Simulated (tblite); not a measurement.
Species: C3H13NSSi2.
Numbering: `[CH3:1][CH2:2][NH:3][Si@H:4]([SiH3:5])[S:6][CH3:7]` (hydrogens: H8, H9, H10 on C1; H11, H12 on C2; H13 on N3; H14 on Si4; H15, H16, H17 on Si5; H18, H19, H20 on C7)

A start from a force field or distance geometry was refined with tblite, GFN2-xTB geometry optimisation, gas phase. Values at the start:

| coordinate | start |
| --- | --- |
| C1–C2 | 1.511 Å |
| C1–H8 | 1.099 Å |
| C2–N3 | 1.473 Å |
| C2–H11 | 1.104 Å |
| C2–H12 | 1.084 Å |
| N3–Si4 | 1.694 Å |
| N3–H13 | 1.024 Å |
| Si4–Si5 | 2.329 Å |
| Si4–S6 | 2.136 Å |
| Si4–H14 | 1.477 Å |
| Si5–H15 | 1.487 Å |
| S6–C7 | 1.810 Å |
| C7–H18 | 1.087 Å |
| C1–C2–N3 | 109.9° |
| C2–N3–Si4 | 125.3° |
| N3–Si4–Si5 | 114.4° |
| N3–Si4–S6 | 103.2° |
| Si4–S6–C7 | 103.9° |
| Si5–Si4–S6 | 112.9° |
| C1–C2–N3–Si4 | 178° |
| C2–N3–Si4–Si5 | -78° |
| N3–Si4–S6–C7 | -167° |

Problem. How do these coordinates change at the GFN2-xTB level?

Solution. 
```csv
coordinate,GFN2-xTB (Å or °),change
C2–N3,1.440,-0.033
Si4–S6,2.161,+0.025
Si5–H15,1.468,-0.019
N3–H13,1.008,-0.016
C2–H12,1.099,+0.015
C1–C2,1.525,+0.014
Si4–Si5,2.316,-0.013
C1–H8,1.087,-0.012
C2–H11,1.092,-0.012
N3–Si4,1.705,+0.011
Si4–H14,1.483,+0.006
S6–C7,1.813,+0.003
C7–H18,1.085,-0.002
Si4–S6–C7,98.4,-5.5
N3–Si4–Si5,110.5,-3.9
N3–Si4–S6,101.4,-1.8
C1–C2–N3,111.4,+1.5
Si5–Si4–S6,114.2,+1.3
C2–N3–Si4,124.7,-0.6
C1–C2–N3–Si4,133,-45
C2–N3–Si4–Si5,-56,+22
N3–Si4–S6–C7,176,-17
```

The energy falls by 0.259 eV over 155 L-BFGS steps, the largest force on an atom goes from 1.39 to 0.010 eV/Å, and the atoms move by 0.574 Å rms after alignment. The bond that changes most is C2–N3 (sp3 carbon bound to nitrogen to silicon-bound nitrogen), which shortens by 0.033 Å. Bonds longer at the end by more than 0.005 Å: 5 of 19; shorter: 11. Among the dihedrals that turn most is H11–C2–N3–Si4, from 59° to 13°. Rotational constants go from 1732, 816.5, 596.4 to 1905, 844.5, 642.8 MHz.

On Arm Neoverse N1, one thread, shared host, this took 2.6 s.

Its lowest GFN2-xTB frequency is 11i cm⁻¹, too small to tell a flat minimum from a shallow saddle. The numbers are those of one conformer.

These are computed values.
